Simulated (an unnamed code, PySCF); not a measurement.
**A set of related gas-phase steps**

Each structure stands at its B3LYP-D3(BJ)/def2-TZVP stationary point, reached from a drawn start (curvature not checked).

(1), H2 (SMILES [H][H]) (charge 0, multiplicity 1, Z-matrix in Å and degrees):
```
H
H 1 0.7440
```

(2), H4 (SMILES [H][H].[H][H]) (charge 0, multiplicity 1, Z-matrix in Å and degrees):
```
H
H 1 0.7440
H 1 3.0600 2 173.02
H 3 0.7440 1 83.02 2 180.00
```

(3), H4 (SMILES [H][H].[H][H]) (charge 0, multiplicity 1):
```
atom   x (Å)    y (Å)    z (Å)
----  ------  -------  -------
H     0.0000   0.3720  -1.8600
H     0.0000  -0.3720  -1.8600
H     0.0000   0.3720   1.8600
H     0.0000  -0.3720   1.8600
```

(4), H4 (SMILES [H][H].[H][H]) (charge 0, multiplicity 1):
```xyz
4

H      0.000     0.000    -2.212
H      0.000     0.000    -1.468
H      0.000     0.000     1.468
H      0.000     0.000     2.212
```

```tsv
step	quantity	PBE/def2-TZVPPD (kJ/mol)	r2SCAN/def2-TZVPPD (kJ/mol)	B3LYP-D3(BJ)/def2-TZVPPD (kJ/mol)	PBE0/def2-TZVPPD (kJ/mol)	wB97M-V/def2-TZVPPD (kJ/mol)	CCSD(T)/aug-cc-pVQZ (kJ/mol)
2 (1) → (2)	reaction energy	-0.6	0.5	-0.2	-0.4	-0.3	-0.4
2 (1) → (3)	reaction energy	-0.3	0.4	0.0	-0.1	-0.1	-0.1
2 (1) → (4)	reaction energy	-0.3	0.6	0.0	-0.1	-0.1	-0.1
```

Right side less left side. No zero-point or thermal terms. (2), (3) and (4) are three arrangements of the same H2 dimer (T-shaped, parallel and in line), so each step is the binding of two H2 molecules in that arrangement; no search for the lowest was made. No counterpoise correction.

Programs: the unnamed code with Gaussian orbitals; PySCF for the D3/D4 terms. All values are computed, each at the level named.

At CCSD(T)/aug-cc-pVQZ the steps run from -0.4 (2 (1) → (2)) to -0.1 kJ/mol (2 (1) → (3) and 2 (1) → (4)); 3 of 3 are downhill as written. PBE, B3LYP-D3(BJ), PBE0 and wB97M-V also make 2 (1) → (2) the most downhill step; r2SCAN puts all three uphill. Counted from CCSD(T)/aug-cc-pVQZ, which is the highest level that all steps share and no exact value, the absolute differences over these 3 steps have mean and median 0.2 and 0.2 (PBE/def2-TZVPPD), 0.7 and 0.7 (r2SCAN/def2-TZVPPD), 0.2 and 0.2 (B3LYP-D3(BJ)/def2-TZVPPD), 0.0 and 0.0 (PBE0/def2-TZVPPD), 0.0 and 0.0 (wB97M-V/def2-TZVPPD) kJ/mol; PBE0/def2-TZVPPD and wB97M-V/def2-TZVPPD lie nearest by the mean, and can't be told apart at this rounding.

The steps were written down ahead of the runs, not picked by their results: 3 of 3 stand here.
